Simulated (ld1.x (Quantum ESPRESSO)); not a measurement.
**Pseudopotential generation for Fm (Z = 100): RRKJ, LDA (PZ), scalar-relativistic.**

ld1.x (Quantum ESPRESSO) 7.5 input, shortened:

```
&input
   title='Fm', zed=100., rel=1, dft='PZ', iswitch=3,
   config='[Rn] 5f12 6d0 7s1.5 7p0.5'
 /
 &inputp
   pseudotype=2, tm=.false., rho0=0.005, lloc=0,
   nlcc=.false.
 /
4
6P  2  1   6.00   0.00  1.60  1.60  0.0
6D  3  2   0.00   0.00  4.05  4.05  0.0
5F  4  3  12.00   0.00  1.35  1.35  0.0
6S  1  0   2.00   0.00  2.00  2.00  0.0
 &test
   configts(1)='5f12 6s2 6p6 6d0 7s1.5 7p0.5'
 /
```

Occupied shells without a wave of their own: 7p, 7s. They enter only through the test configuration that unscreens the potential.

All-electron outer shells of the reference configuration (LDA (PZ), scalar-relativistic, ld1.x):

```
shell  level (eV)  outermost node (bohr)  outermost maximum (bohr)
   5p     -283.08                   0.36                      0.61
   5d     -137.51                   0.37                      0.68
   6s      -61.39                   0.66                      1.14
   6p      -26.15                   0.76                      1.39
   5f       -6.14                   0.37                      0.82
   7s       -4.91                   1.50                      3.10
   6d       -1.37                   0.91                      2.36
   7p       -1.37                   1.99                      4.93
```

(1) Does this generation succeed?

## Answers

(1) No. ld1.x (Quantum ESPRESSO) 7.5 stopped with "compute_phi: phi has nodes before r_c": the RRKJ expansion in Bessel functions gave a pseudo-wave with a node inside its radius. Before that it printed "This function has    1 nodes for 0 < r <    1.600".

Timing: the calculation behind this lasted 0.15 s of wall time on one thread (processor not recorded).
